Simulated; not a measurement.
Input (r2SCAN0/def2-TZVPD):

Input:
```yaml
crystal:
  periodic: [false, false, false]
  atoms:
    - {symbol: Zr, position_ang: [-0.00000000, -0.00000000, -0.04472145]}
    - {symbol: H, position_ang: [0.00000000, 0.00000000, 1.78885793]}
basis:
  gaussian:
    orbitals: def2-TZVPD
hamiltonian:
  xc: {name: r2SCAN0}
magnetization: {spin_polarized: true, initial_magnetization: 1}
output: {forces: true}
```

End of the output:

```
integrals: 0.01 GiB planned
444 factors; integrals over basis functions are off by at most 1.2e-3 eV
mean field: 0.18 GiB planned
mean field evaluation 1: about -1290.4774 eV, gradient 1.1e1 eV
mean field evaluation 2: about -1290.7276 eV, gradient 1.1e1 eV
mean field evaluation 4: about -1291.4712 eV, gradient 6.6e-1 eV
mean field evaluation 8: about -1291.4885 eV, gradient 4.0e-1 eV
mean field evaluation 16: about -1291.9617 eV, gradient 6.0e-5 eV
mean field evaluation 32: about -1292.0589 eV, gradient 9.2e-1 eV
mean field evaluation 64: about -1292.0712 eV, gradient 7.6e-1 eV
mean field -1292.08635373 eV, -47.4832976919 hartree, gradient 1.6e-5 eV, S^2 1.583515; 9 other end points of the search recorded, 0 dependent functions left out
the calculation of the forces begins
reference -1292.08637343 eV, -47.4832984160 hartree; 7, 6 occupied and 42, 43 virtual orbitals, 444 factors
Total energy: -1292.08637343 eV, -47.4832984160 hartree
Atom 0 at    -0.000000    -0.000000    -0.044721 Å, force    -0.000003    -0.000000     0.011969 eV/Å
Atom 1 at     0.000000     0.000000     1.788858 Å, force     0.000003     0.000000    -0.011969 eV/Å
Dipole moment:     0.042700    -0.000000    -0.496023 e Å
```

The spin state was set by rule; other spins were not relaxed.

The determinant is spin-contaminated: <S^2> is 1.58 against 0.75 for a pure state. It also breaks the molecule's axial symmetry: the dipole component perpendicular to the bond (0.0427 e Å along x) belongs to this broken-symmetry solution and is not a property of ZrH.
